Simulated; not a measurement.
Ionisation ladder of barium, from Ba I to Ba VIII. Each ion is in the ground configuration listed by NIST, and IE = E(next ion) - E(this ion). All-electron calculation, Dirac Kohn-Sham, PBEsol, spin-unpolarised, spherical densities, finite nucleus; open shells fill j = l - 1/2 first; Fermi nuclear charge, rms radius 4.8378 fm. Program: a radial shooting solver on a logarithmic mesh with Libxc functionals.

\begin{tabular}{lrrrrrr}
species & configuration & IE, Delta-SCF (eV) & <r> HOMO (bohr) & IE, NIST (eV) & kind & error (eV) \\ \hline
Ba I & [Xe] 6s2 & 5.381 & 4.77 & 5.212 & exp. & +0.169 \\
Ba II & [Xe] 6s1 & 9.891 & 4.32 & 10.004 & exp. & -0.113 \\
Ba III & [Xe] & 35.773 & 1.92 & 35.844 & exp. & -0.071 \\
Ba IV & [Kr] 4d10 5s2 5p5 & 47.205 & 1.85 & 47.0 & semi-emp. & +0.205 \\
Ba V & [Kr] 4d10 5s2 5p4 & 59.175 & 1.80 & 58 & theory & +1.175 \\
Ba VI & [Kr] 4d10 5s2 5p3 & 71.607 & 1.75 & 71 & theory & +0.607 \\
Ba VII & [Kr] 4d10 5s2 5p2 & 87.545 & 1.65 & 86 & theory & +1.545 \\
Ba VIII & [Kr] 4d10 5s2 5p1 & 101.12 & 1.61 & 101 & theory & +0.1 \\
\end{tabular}

Reference values: NIST Atomic Spectra Database (exp. = measured, semi-emp. = semi-empirical, theory = theoretical value adopted there). The ionisation energy per charge of the ion left behind rises most, in proportion, at Ba III ([Xe]), from 4.945 to 11.924 eV. Against the entries that are not theoretical the mean signed error is +0.6 % and the largest +3.2 %. Spin polarisation and multiplet splitting are left out, so open shells lie too high by an amount that depends on their filling.

Beside tabulated values, note that spin-unpolarised runs miss the spin-polarisation part of the exchange energy of open shells.

Run times: 9 timed runs behind this took 0.12 to 3.8 s of wall time each (median 0.14 s), on one thread (processor not recorded).
